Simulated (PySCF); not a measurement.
trans-PdH(PF3)2Me, CH₄F₆P₂Pd (singlet state).
Bonds: Pd1–P3, Pd1–C7, Pd1–P11, P3–F4, P3–F5, P3–F6, P11–F12, P11–F13, P11–F14. Hydrogens: H2 on Pd1; H8, H9, H10 on C7.

Computed with PBE0-D3(BJ)/def2-SVP geometry optimisation, gas phase, def2 core potentials past Kr (PySCF).

Question: List the bond lengths, angles and torsions at this level.

Answer: 
```csv
bond,length (pm)
Pd1–H2,161.8
"Pd1–P3, Pd1–P11",219.7
Pd1–C7,212.4
P3–F4 and 5 like bonds,157.8
"C7–H8, C7–H9, C7–H10",110.1
```

Bonds in one row agree within 1 pm and their mean is given. A selection of angles:
```csv
angle,degrees
P3–Pd1–C7,95.5
P3–Pd1–P11,175.5
C7–Pd1–P11,88.9
Pd1–P3–F4,118.2
Pd1–P3–F6,121.6
F4–P3–F5,99.4
F4–P3–F6,97.9
```

Dihedral angles: C7–Pd1–P3–F4 -124° (anticlinal). The mirror-image conformer, all signs reversed, is as good.

P3 (phosphorus bonded to 3 F and Pd) is distorted tetrahedral (angles from 97.9° to 121.6°). Pd1 (palladium bonded to C, 2 P and H) is square planar (angles from 82.3° to 177.8°).

Point group: near Cs, missed by 0.15 Å at most; the miss may be what the optimiser left on a soft mode. No frequency check.

Hardware: AMD EPYC 9R45, one thread, on a shared host. Cost: 92 s of wall time, 0.95 GiB resident at most. That covers the optimisation of the geometry.
